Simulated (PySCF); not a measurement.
Species: C2H9B2NO.
Cartesian coordinates in Å at the PBE0-D3(BJ)/def2-SVP level; atoms count from 1:
```
atom  x, y, z in Å
B1     3.0204    0.0901    0.3066
N2     1.6153    0.0140    0.1661
B3     0.8565    0.2217   -1.0138
C4    -0.7102    0.1149   -0.9288
O5    -1.1147   -0.2089    0.3737
C6    -2.4938   -0.2874    0.5451
H7     3.6913    0.3434   -0.6655
H8     3.5234   -0.0975    1.3908
H9     1.0480   -0.1980    0.9864
H10    1.4101    0.4799   -2.0564
H11   -1.1547    1.0788   -1.2665
H12   -1.0720   -0.6355   -1.6673
H13   -2.9941    0.6773    0.3258
H14   -2.6946   -0.5536    1.5928
H15   -2.9490   -1.0598   -0.1067
```

The closed-shell ground state was solved at several levels (PySCF, density fitting, gas phase, non-relativistic).

```csv
level,basis functions,total energy (Eh),HOMO (eV),LUMO (eV),gap (eV),dipole (D)
B3LYP/def2-SVPD,195,-261.1877,-7.51,-1.23,6.28,2.18
B3LYP/pcJ-1,252,-261.3776,-7.37,-1.19,6.18,2.26
HF/pcSseg-2,342,-259.7989,-11.66,2.49,14.15,2.07
```

(1) What might PBE0/pcSseg-1 (147 basis functions) give for the same quantities?

(2) Over all these levels, which gives the widest orbital gap and which the narrowest?

(3) How far do the dipole and the HOMO energy spread over the levels?

## Answers

(1) Total energy -260.9987 Eh, HOMO -7.61 eV, LUMO -0.99 eV, gap 6.62 eV, dipole 2.26 D.

(2) HF/pcSseg-2 (Hartree–Fock, all exact exchange) has the widest, 14.15 eV, and B3LYP/pcJ-1 (global hybrid, 20 % exact exchange) the narrowest, 6.18 eV. Functional and basis both differ between the two, so the spread mixes both effects. The HOMO need not be the same orbital at Hartree–Fock and at DFT levels.

(3) The dipole runs from 2.07 to 2.26 D (mean 2.19 D) and the HOMO from -11.66 to -7.37 eV.

One conformer stands for the species.

Wall times with 15 atoms in the input: PBE0/pcSseg-1 NMR shielding, 37 s; B3LYP/pcJ-1 indirect spin-spin coupling, 70 s; HF/pcSseg-2 NMR shielding, 73 s; TDDFT B3LYP/def2-SVPD, 3.2 min. They ran on one thread of Arm Neoverse V1. The times give a sense of scale, and aren't a controlled comparison. The hosts were shared, so the times are rough.
